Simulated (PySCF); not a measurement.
Cu(hfac)(SMe2): computed shieldings and shifts

Cu(hfac)(SMe2), C7H7CuF6O2S, point group C1.

Geometry:
| atom | x (Å) | y (Å) | z (Å) |
| --- | --- | --- | --- |
| Cu1 | -0.034 | -1.052 | -0.332 |
| O2 | 1.705 | -0.326 | -0.822 |
| C3 | 1.918 | 0.898 | -0.975 |
| C4 | 3.362 | 1.206 | -1.401 |
| F5 | 3.638 | 0.588 | -2.548 |
| F6 | 4.216 | 0.764 | -0.480 |
| F7 | 3.587 | 2.509 | -1.574 |
| C8 | 1.038 | 1.976 | -0.814 |
| C9 | -0.305 | 1.823 | -0.434 |
| C10 | -1.138 | 3.101 | -0.234 |
| F11 | -2.304 | 2.998 | -0.864 |
| F12 | -0.526 | 4.199 | -0.679 |
| F13 | -1.386 | 3.273 | 1.066 |
| O14 | -0.936 | 0.771 | -0.206 |
| H15 | 1.415 | 2.981 | -0.989 |
| S16 | -1.313 | -2.775 | 0.124 |
| C17 | -2.672 | -1.992 | 1.025 |
| C18 | -0.522 | -3.720 | 1.446 |
| H19 | -2.294 | -1.424 | 1.886 |
| H20 | -3.399 | -2.750 | 1.348 |
| H21 | -3.147 | -1.292 | 0.326 |
| H22 | -0.233 | -3.067 | 2.281 |
| H23 | -1.203 | -4.509 | 1.796 |
| H24 | 0.376 | -4.180 | 1.015 |

GIAO calculations in PySCF on the PBE0-D3(BJ)/def2-SVP structure: isolated species, non-relativistic, equivalent atoms averaged; basis pcSseg-1 (pcSseg-2 on Cu).

Q: Give the isotropic shieldings (ppm) with B3LYP, PBE, PBE0.

A: 
```tsv
atoms	environment	B3LYP	PBE	PBE0
Cu1	Cu bonded to 2 O, S	784	410	841
S16	sulfur bonded to 2 C, Cu	570	562	604
F5/F6/F7/F11/F12/F13	fluorine bonded to C	265.0	252.5	268.9
O2/O14	oxygen bonded to C, Cu	-28.2	-24.6	-23.1
C3/C9	carbon bonded to 2 C, O	-5.9	1.3	0.0
C4/C10	carbon bonded to C, 3 F	54.5	52.3	61.8
C8	carbon bonded to 2 C, H	86.5	86.7	91.9
C17/C18	carbon bonded to S, 3 H	152.3	152.0	158.7
H15	hydrogen on a carbon bonded to 2 C	25.10	24.83	24.88
H19/H20/H21/H22/H23/H24	hydrogen on a carbon bonded to S	28.98	28.76	28.88
HOMO–LUMO gap (eV)	–	4.06	2.11	4.50
```

Q: And the chemical shifts, against references computed in the same way?

A: 
```json
{"atoms": "S16", "nucleus, reference": "³³S, CS2", "B3LYP": "-85", "PBE": "-71", "PBE0": "-108"}
{"atoms": "F5/F6/F7/F11/F12/F13", "nucleus, reference": "¹⁹F, CFCl3", "B3LYP": "-93.1", "PBE": "-107.8", "PBE0": "-91.6"}
{"atoms": "O2/O14", "nucleus, reference": "¹⁷O, H2O", "B3LYP": "362.2", "PBE": "359.2", "PBE0": "357.6"}
{"atoms": "C3/C9", "nucleus, reference": "¹³C, TMS", "B3LYP": "185.1", "PBE": "178.7", "PBE0": "184.5"}
{"atoms": "C4/C10", "nucleus, reference": "¹³C, TMS", "B3LYP": "124.8", "PBE": "127.8", "PBE0": "122.6"}
{"atoms": "C8", "nucleus, reference": "¹³C, TMS", "B3LYP": "92.8", "PBE": "93.3", "PBE0": "92.5"}
{"atoms": "C17/C18", "nucleus, reference": "¹³C, TMS", "B3LYP": "27.0", "PBE": "28.1", "PBE0": "25.7"}
{"atoms": "H15", "nucleus, reference": "¹H, TMS", "B3LYP": "6.29", "PBE": "6.37", "PBE0": "6.38"}
{"atoms": "H19/H20/H21/H22/H23/H24", "nucleus, reference": "¹H, TMS", "B3LYP": "2.40", "PBE": "2.43", "PBE0": "2.39"}
```

Q: Which part of the shielding of Cu1 depends on the functional?

A: Diamagnetic: B3LYP 2415, PBE 2415, PBE0 2415 ppm; paramagnetic: B3LYP -1631, PBE -2005, PBE0 -1574 ppm. The diamagnetic part, set mainly by inner electrons, hardly moves; the paramagnetic part goes with low-lying magnetically allowed excitations and carries the spread.

The averaged O atoms aren't alike in the static structure (σ from -43 to -13 ppm); the average presumes fast exchange among these sites. Unscaled 19F shifts against computed CFCl3 carry errors that often reach 10 to 50 ppm. Unscaled 17O shifts of doubly bonded oxygen tend to come out too high, by tens of ppm or more. Experimental scales use liquid or dissolved standards, which lie at an offset from isolated H2O (liquid H2O: subtract about 36 ppm).

Wall times with 24 atoms in the input: B3LYP/pcSseg-1 Cu:pcSseg-2 NMR shielding, 1.8 min; PBE/pcSseg-1 Cu:pcSseg-2 NMR shielding, 2.1 min; PBE0/pcSseg-1 Cu:pcSseg-2 NMR shielding, 2.1 min. They ran on 2 threads of Intel Xeon 6975P-C. This isn't a like-for-like benchmark. The hosts were shared with other jobs, which can slow a run.
